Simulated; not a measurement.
`[CH3][AlH][CH]=O`, relaxed with RKS PBE-D4/def2-SVP in the Gaussian-basis code of the program from a rough embedded geometry. The force threshold is 0.03 eV/Å; the program also tests the step.

The species carries charge 0 and has multiplicity 1.

Start:

```xyz
9

C     0.464   -0.360   -1.377
Al    0.552    0.360    0.420
C    -0.956    0.096    1.612
O    -1.950   -0.609    1.310
H     0.006    0.325   -2.112
H    -0.109   -1.364   -1.408
H     1.491   -0.608   -1.761
H     1.556    1.539    0.727
H    -1.055    0.621    2.590
```

| step | energy (eV) | largest force (eV/Å) | largest move (Å) |
| --- | --- | --- | --- |
| 1 | -10784.1710 | 2.023 | 0.000 |
| 2 | -10784.3538 | 1.038 | 0.127 |
| 3 (rejected) | -10784.3508 | 1.517 | 0.122 |
| 4 | -10784.3996 | 0.646 | 0.061 |
| 5 | -10784.4131 | 0.366 | 0.100 |
| 6 | -10784.4208 | 0.133 | 0.120 |
| 7 | -10784.4236 | 0.035 | 0.068 |
| 8 | -10784.4237 | 0.029 | 0.005 |
| 9 | -10784.4239 | 0.124 | 0.061 |
| 10 | -10784.4241 | 0.118 | 0.015 |
| 11 (rejected) | -10784.4235 | 0.050 | 0.040 |
| 12 | -10784.4248 | 0.040 | 0.020 |
| 13 | -10784.4248 | 0.040 | 0.022 |
| 14 | -10784.4250 | 0.011 | 0.012 |

End:

```xyz
9

C     0.443   -0.366   -1.392
Al    0.504    0.573    0.324
C    -0.981    0.067    1.643
O    -1.750   -0.823    1.296
H     0.247    0.338   -2.230
H    -0.361   -1.130   -1.390
H     1.406   -0.869   -1.625
H     1.624    1.661    0.706
H    -1.134    0.548    2.669
```

Hardware: 2 threads of an Arm Neoverse V1 on a shared host. Wall time 19 s, peak host memory 0.12 GiB.
